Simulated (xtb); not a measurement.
xtb input (GFN2-xTB):

```bash
xtb mol.xyz --gfn 2 --ohess tight --chrg -1 --uhf 0
```
mol.xyz:
```
13

C     -1.82173341     1.32727953     0.38704998
Si    -1.24381854    -0.26213407    -0.72915752
C     -2.08492550    -1.66321636     0.40234411
Si     0.88150843    -0.55732645     0.29037850
Cl     2.32860020     0.93465330    -0.25333863
H     -2.85271201     1.51394906     0.20481205
H     -1.17149385     2.16340654     0.17631026
H     -1.63422451     1.15350252     1.52372331
H     -3.19695555    -1.62612923     0.22289650
H     -1.91999158    -1.53003015     1.45957628
H     -1.72216842    -2.64045447     0.10030941
H      1.53518519    -1.79204710    -0.05832277
H      1.00426121    -0.52163213     1.76319734
```

Output:

```
           -------------------------------------------------
          |                Calculation Setup                |
           -------------------------------------------------

           -------------------------------------------------
          |                 G F N 2 - x T B                 |
           -------------------------------------------------

        Reference                      10.1021/acs.jctc.8b01176
      * Hamiltonian:
        H0-scaling (s, p, d)           1.850000    2.230000    2.230000
        zeta-weighting                 0.500000
      * Dispersion:
        s8                             2.700000
        a1                             0.520000
        a2                             5.000000
        s9                             5.000000
      * Repulsion:
        kExp                           1.500000    1.000000
        rExp                           1.000000
      * Coulomb:
        alpha                          2.000000
        third order                    shell-resolved
        anisotropic                    true
        a3                             3.000000
        a5                             4.000000
        cn-shift                       1.200000
        cn-exp                         4.000000
        max-rad                        5.000000

          ...................................................
          :                      SETUP                      :
          :.................................................:
          :  # basis functions                  46          :
          :  # atomic orbitals                  43          :
          :  # shells                           21          :
          :  # electrons                        32          :
          :  max. iterations                   250          :
          :  Hamiltonian                  GFN2-xTB          :
          :  restarted?                      false          :
          :  GBSA solvation                  false          :
          :  PC potential                    false          :
          :  electronic temp.          300.0000000     K    :
          :  accuracy                    1.0000000          :
          :  -> integral cutoff          0.2500000E+02      :
          :  -> integral neglect         0.1000000E-07      :
          :  -> SCF convergence          0.1000000E-05 Eh   :
          :  -> wf. convergence          0.1000000E-03 e    :
          :  Broyden damping             0.4000000          :
          :  net charge                         -1          :
          :  unpaired electrons                  0          :
          ...................................................

 iter      E             dE          RMSdq      gap      omega  full diag
   1    -16.5526304 -0.165526E+02  0.972E+00    2.94       0.0  T
   2    -16.6375196 -0.848892E-01  0.769E+00    1.77       1.0  T
   3    -16.6585851 -0.210655E-01  0.443E+00    3.11       1.0  T
   4    -16.6816626 -0.230775E-01  0.108E+00    2.90       1.0  T
   5    -16.6829550 -0.129240E-02  0.646E-01    3.00       1.0  T
   6    -16.6830097 -0.546625E-04  0.370E-01    3.03       1.0  T
[...]

   Z      Z             #   av. dist./Å        max./Å        min./Å
   1 H    6 C           6     1.0900183     1.0913657     1.0885966
   1 H   14 Si          2     1.4932353     1.4999291     1.4865415
  14 Si  14 Si          1     2.2536782     2.2536782     2.2536782

           -------------------------------------------------
          |               Frequency Printout                |
           -------------------------------------------------
 projected vibrational frequencies (cm⁻¹)
eigval :       -0.00    -0.00    -0.00     0.00     0.00     0.00
eigval :       48.73    92.01   145.43   150.82   164.31   169.83
eigval :      227.49   333.84   424.88   531.69   635.51   642.94
eigval :      664.04   757.68   768.84   775.71   795.91   811.77
eigval :      939.07  1364.71  1370.19  1527.05  1534.98  1538.24
eigval :     1545.59  1876.98  2007.66  2942.11  2948.44  2978.31
eigval :     2983.68  2995.53  3002.31
 reduced masses (amu)
   1: 24.82   2: 26.62   3: 21.95   4: 21.68   5: 19.27   6: 21.73   7: 20.98   8: 21.09
   9:  3.36  10:  3.25  11: 16.98  12: 14.15  13: 13.77  14: 30.19  15:  6.40  16: 22.95
  17: 10.21  18:  8.07  19: 15.35  20:  3.03  21:  2.92  22:  3.65  23:  4.36  24:  5.68
  25:  2.27  26:  2.99  27:  2.94  28:  1.64  29:  1.63  30:  1.65  31:  1.63  32:  1.96
  33:  1.70  34:  1.81  35:  1.79  36:  1.85  37:  1.80  38:  1.44  39:  1.58
 IR intensities (km·mol⁻¹)
   1:  3.81   2:  3.28   3:  6.36   4:  5.89   5:  2.73   6:  3.14   7:  0.71   8:  0.35
   9:  0.05  10:  0.52  11:  0.13  12:  0.34  13:  4.80  14: 73.97  15: 24.32  16:  2.15
  17:  4.46  18: 98.50  19: 47.94  20:395.02  21:  5.53  22: 49.79  23: 51.12  24: 71.88
  25:443.46  26:  3.01  27:  6.64  28:  0.75  29:  5.55  30:  0.77  31:  3.67  32:606.10
  33:358.83  34:  9.62  35:131.36  36: 18.18  37:168.28  38: 87.35  39: 43.14
 Raman intensities (Ä⁴*amu⁻¹)
   1:  0.00   2:  0.00   3:  0.00   4:  0.00   5:  0.00   6:  0.00   7:  0.00   8:  0.00
Molecule has no symmetry elements
It seems to be the C1 point group
   9:  0.00  10:  0.00  11:  0.00  12:  0.00  13:  0.00  14:  0.00  15:  0.00  16:  0.00
  17:  0.00  18:  0.00  19:  0.00  20:  0.00  21:  0.00  22:  0.00  23:  0.00  24:  0.00
  25:  0.00  26:  0.00  27:  0.00  28:  0.00  29:  0.00  30:  0.00  31:  0.00  32:  0.00
  33:  0.00  34:  0.00  35:  0.00  36:  0.00  37:  0.00  38:  0.00  39:  0.00
 output can be read by thermo (or use thermo option).
 writing <g98.out> molden fake output.
 recommended (thermochemical) frequency scaling factor: 1.0
           -------------------------------------------------
          |             Thermodynamic Functions             |
           -------------------------------------------------

c1  symmetry found (for desy threshold:  0.10E+00) used in thermo

          ...................................................
          :                      SETUP                      :
          :.................................................:
          :  # frequencies                          33      :
          :  # imaginary freq.                       0      :
          :  linear?                             false      :
          :  only rotor calc.                    false      :
          :  symmetry                               c1      :
          :  rotational number                       1      :
          :  scaling factor                  1.0000000      :
          :  rotor cutoff                   50.0000000 cm⁻¹ :
          :  imag. cutoff                  -20.0000000 cm⁻¹ :
          :.................................................:

    mode    ω/cm⁻¹     T·S(HO)/kcal·mol⁻¹    T·S(FR)/kcal·mol⁻¹   T·S(vib)
   ------------------------------------------------------------------------
       1     48.73    -1.45143 ( 47.44%)    -1.06385 ( 52.56%)    -1.24771
       2     92.01    -1.07838 ( 91.98%)    -0.87573 (  8.02%)    -1.06213
       3    145.43    -0.81428 ( 98.62%)    -0.74015 (  1.38%)    -0.81326
       4    150.82    -0.79364 ( 98.81%)    -0.72939 (  1.19%)    -0.79287
       5    164.31    -0.74526 ( 99.15%)    -0.70402 (  0.85%)    -0.74491
       6    169.83    -0.72671 ( 99.25%)    -0.69423 (  0.75%)    -0.72647
       7    227.49    -0.56609 ( 99.77%)    -0.60766 (  0.23%)    -0.56619
   ------------------------------------------------------------------------

   temp. (K)  partition function   enthalpy   heat capacity  entropy
                                   cal/mol     cal/K/mol   cal/K/mol   J/K/mol
 298.15  VIB   508.                 4018.838     24.065     25.116
         ROT  0.380E+06              888.752      2.981     28.514
         INT  0.193E+09             4907.590     27.046     53.629
         TR   0.133E+28             1481.254      4.968     40.334
         TOT                        6388.8439    32.0139    93.9630   393.1412

       T/K    H(0)-H(T)+PV         H(T)/Eh          T*S/Eh         G(T)/Eh
   ------------------------------------------------------------------------
    298.15    0.101813E-01    0.100616E+00    0.446449E-01    0.559712E-01
   ------------------------------------------------------------------------

         :::::::::::::::::::::::::::::::::::::::::::::::::::::
         ::                  THERMODYNAMIC                  ::
         :::::::::::::::::::::::::::::::::::::::::::::::::::::
         :: total free energy         -16.512287144947 Eh   ::
         ::.................................................::
         :: total energy              -16.568258320798 Eh   ::
         :: zero point energy           0.090434759703 Eh   ::
         :: G(RRHO) w/o ZPVE           -0.034463583853 Eh   ::
         :: G(RRHO) contrib.            0.055971175850 Eh   ::
         :::::::::::::::::::::::::::::::::::::::::::::::::::::

optimized geometry written to: xtbopt.xyz

           -------------------------------------------------
          | TOTAL ENERGY              -16.568258320798 Eh   |
          | TOTAL ENTHALPY            -16.467642290291 Eh   |
          | TOTAL FREE ENERGY         -16.512287144947 Eh   |
          | GRADIENT NORM               0.000179986511 Eh/α |
Note: The following floating-point exceptions are signalling: IEEE_UNDERFLOW_FLAG IEEE_DENORMAL
normal termination of xtb
          | HOMO-LUMO GAP               2.969944796060 eV   |
           -------------------------------------------------

------------------------------------------------------------------------
------------------------------------------------------------------------
 total:
 SCF:
 ANC optimizer:
 analytical hessian:
```

It need not be the lowest isomer of its formula. Whether it binds its extra electron was not tested at this geometry.
